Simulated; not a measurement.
Isolated molecules relaxed with PBE0-D4/def2-TZVP; ΔE leaves out vibrations. CCSD(T)/CBS adds triple-zeta CCSD(T) − MP2 to the extrapolated MP2 energy (def2 sets, frozen cores). Functionals use def2-TZVPP. One conformer a species, not always the lowest.

`COB(N)O` + `CB([SiH3])S` → `COB(N)S` + `CB(O)[SiH3]`  (redistribution)

`COB(N)O`:

Z-matrix (Å, degrees):
```
C
O 1 1.404
H 1 1.096 2 111.6
H 1 1.096 2 111.6 3 122.0
H 1 1.091 2 108.2 3 -119.0
B 2 1.375 1 120.9 3 -61.1
O 6 1.372 2 117.8 1 -180.0
N 6 1.409 2 123.5 1 0.0
H 7 0.959 6 111.1 2 0.0
H 8 1.003 6 121.1 2 -180.0
H 8 1.002 6 124.4 2 0.0
```

`CB([SiH3])S`:

Z-matrix (Å, degrees):
```
C
B 1 1.563
H 1 1.096 2 110.0
H 1 1.096 2 109.9 3 -115.4
H 1 1.093 2 114.7 3 122.4
Si 2 2.023 1 121.4 3 57.2
S 2 1.776 1 123.6 3 -122.8
H 6 1.492 2 109.9 1 -59.0
H 6 1.488 2 113.3 1 179.9
H 6 1.492 2 109.9 1 58.7
H 7 1.349 2 99.9 1 0.1
```

`COB(N)S`:

Z-matrix (Å, degrees):
```
C
O 1 1.403
H 1 1.095 2 111.6
H 1 1.095 2 111.6 3 122.3
H 1 1.090 2 107.7 3 -118.8
B 2 1.365 1 124.4 3 -61.4
S 6 1.841 2 125.1 1 0.1
N 6 1.403 2 117.5 1 -179.9
H 7 1.339 6 97.6 2 0.3
H 8 1.005 6 121.2 2 0.1
H 8 1.002 6 123.9 2 -179.9
```

`CB(O)[SiH3]`:

Cartesian coordinates in Å:
```
C 0.666 -1.282 0.807
B 0.235 -0.340 -0.364
O 0.574 -0.707 -1.627
Si -0.806 1.389 -0.035
H 1.293 -0.741 1.525
H -0.209 -1.613 1.377
H 1.212 -2.163 0.462
H 0.284 -0.091 -2.305
H -1.100 2.100 -1.316
H -0.041 2.327 0.835
H -2.108 1.122 0.640
```

```csv
level,ΔE (kcal/mol)
revPBE-D4,4.0
CAM-B3LYP-D4,4.4
ωB97M-V,4.5
B2PLYP,4.8
PBE-QIDH,5.3
PBE,4.0
CAM-B3LYP,4.3
RPA@PBE/def2-TZVPP,4.7
```

Problem. What does CCSD(T)/CBS give? (An estimate is asked.)

Solution. The calculation gave: +5.2 kcal/mol. The listed levels differ from it by -1.2, -0.8, -0.7, -0.4, 0.1, -1.2, -0.9, -0.5 kcal/mol.

Largest T1 diagnostic among the species: 0.014.

Leaving LDA and LC-ωPBE aside and taking each functional with its dispersion term where it has one, the values, not all of them listed here, spread over 1.6 kcal/mol, from BLYP-D4 to r2SCAN0-D4. In def2-TZVPP, CCSD(T) changes the Hartree–Fock value by −0.8 kcal/mol (the triples alone add −0.2 kcal/mol) and MP2 changes it by −0.8 kcal/mol.

CCSD(T)/CBS has its own doubt, a few kJ/mol and more with outer-core shells, so smaller differences from it don't rank the levels.

Wall-clock times of runs on species here (11 atoms): revPBE-D4/def2-TZVPP single point (4 runs), 1.6 to 2.8 s each; PBE-D4/def2-TZVPP single point (4 runs), 1.9 to 3.7 s each; CAM-B3LYP-D4/def2-TZVPP single point (4 runs), 2.4 to 6.5 s each; r2SCAN0-D4/def2-TZVPP single point (4 runs), 3.4 to 6.5 s each; PBE0-D4/def2-TZVP relaxation (4 runs), 19 to 63 s each; CCSD(T)/def2-TZVPP single point (4 runs), 2.1 to 5.2 min each. They ran on 2 to 4 threads of various AMD EPYC, Arm Neoverse and Intel Xeon processors (where recorded). Some hosts were shared, so the times are rough. The program was a development build.
